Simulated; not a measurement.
## A basis-limit estimate, worked out

An elementary step of CH$_{4}$F$_{2}$OSi, singlet (CH₄F₂OSi ([CH3][O][SiH]([F])[F]) → CH₄O ([CH3][OH]) + SiF₂ (still joined by a long Si–O bond); bonds formed: O2–H4; bonds broken: Si1–H4; bonds weakened to dative contacts: Si1–O2). “Start” is the structure reached by relaxing down from the saddle towards the reactants; PBE0-D4/def2-TZVP structures. The saddle:

```
9
angstrom
Si -1.4765 0.2280 0.7136
O 0.0376 0.7017 -0.1137
C 1.1642 -0.1164 -0.4615
H -0.1913 1.1953 1.0341
F -2.6023 0.2898 -0.4168
F -1.2585 -1.3479 0.9243
H 2.0411 0.5241 -0.5439
H 0.9584 -0.5824 -1.4252
H 1.3273 -0.8923 0.2890
```

Basis: def2-TZVPP and def2-QZVPP; cores frozen in the correlated methods.

Energies in eV:

| quantity | saddle | start |
| --- | --- | --- |
| Hartree–Fock, triple zeta (X = 3) | -16409.85636 | -16414.25227 |
| Hartree–Fock, quadruple zeta (X = 4) | -16410.54940 | -16414.94546 |
| MP2 correlation, X = 3 | -28.68410 | -27.82887 |
| MP2 correlation, X = 4 | -31.11866 | -30.25473 |
| CCSD(T) correlation, X = 3 | -30.21352 | -29.33217 |

**Question.** Work out the barrier at the basis limit: extrapolate Hartree–Fock as E(X) = E∞ + A exp(−7.88 √X) and the MP2 correlation as E(X) = E∞ + B X^−2.97 (the exponents that Neese and Valeev fitted for def2-TZVPP and QZVPP), then add CCSD(T) − MP2 in triple zeta.

**Answer.** Each step is linear, so take the differences first (saddle − start): Hartree–Fock 4.39591 (X = 3) and 4.39606 (X = 4); MP2 correlation -0.85523 and -0.86393; CCSD(T) correlation -0.88135.
Two points give E∞ = E(4) + w [E(4) − E(3)], with w = 1/(exp(7.88 (2 − √3)) − 1) = 0.1377 for Hartree–Fock and w = 1/((4/3)^2.97 − 1) = 0.7407 for the correlation.
Hartree–Fock: 4.39606 + 0.1377 × 0.00015 = 4.3961 eV.
MP2 correlation: -0.86393 + 0.7407 × (-0.00870) = -0.8704 eV.
CCSD(T) − MP2: -0.88135 − (-0.85523) = -0.0261 eV.
Sum: 4.3961 + (-0.8704) + (-0.0261) = 3.4996 eV, or 80.70 kcal/mol. Plain CCSD(T) in triple zeta gives 3.5146 eV, so the larger basis shifts the result by -0.0150 eV.

T1 diagnostic: at most 0.015. The restricted Hartree–Fock reference is unstable towards an unrestricted one at one or more of these structures.

Losses and insertions of silylenes and their heavier kin drive the gas-phase chemistry of silicon and germanium vapour deposition.

Labels in which every atom is bracketed show which atoms are joined, not bond orders.

For scale, one of the runs: CCSD(T)/def2-TZVPP, 222 basis functions, launched by `dft run in.yaml --threads 4 --pin off --events-out ev --progress --plain --max-ram 9574MiB`. The run took 110 s on 4 CPU threads of an Arm Neoverse V2 (shared host), with 3.7 GiB of host memory at its peak.
